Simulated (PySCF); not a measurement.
Br2Ga, charge +1, singlet, at a GFN2-xTB geometry (such geometries of metal compounds can be far from the true shape), with bond 2-1 at 1.25 times its length.

PySCF was given this input:
```python
from pyscf import gto, scf, dft

mol = gto.M(
    atom='''
Ga    0.000000    0.000000    0.000000
Br    0.000000    0.000000    2.865720
Br   -0.000000   -0.000000   -2.292576
''',
    basis='sto-3g',
    charge=1,
    spin=0,
    verbose=4,
)

mf = dft.RKS(mol)
mf.xc = 'pbe0'
mf.kernel()
mo_i, mo_e, stable_i, stable_e = mf.stability(internal=True, external=True, return_status=True, nroots=6, tol=1e-6)
print('internally stable:', stable_i, ' externally stable:', stable_e)
if not stable_e:
    umf = mf.to_uhf() if not hasattr(mf, 'xc') else mf.to_uks()
    umf.scf_summary = {}
    umf.kernel(umf.make_rdm1(mo_e, umf.mo_occ))
mf.analyze()
```

The restricted solution is internally stable but externally unstable. The unrestricted run started from the instability fell back to the same closed-shell state, so a lower state may exist. The values below are those of the restricted solution.

Q: What is the computed HOMO-LUMO gap (PBE0/STO-3G (PySCF))?

A: 2.98 eV

Q: Give the HOMO energy at the level PBE0/STO-3G.

A: -11.19 eV

Q: Estimate the total energy that PBE0/STO-3G returns for this input.

A: -6993.3662 Eh

Q: What is the computed number of basis functions (PBE0/STO-3G)?

A: 54

Q: What is the computed nuclear repulsion energy (PBE0/STO-3G)?

A: 576.4654 Eh
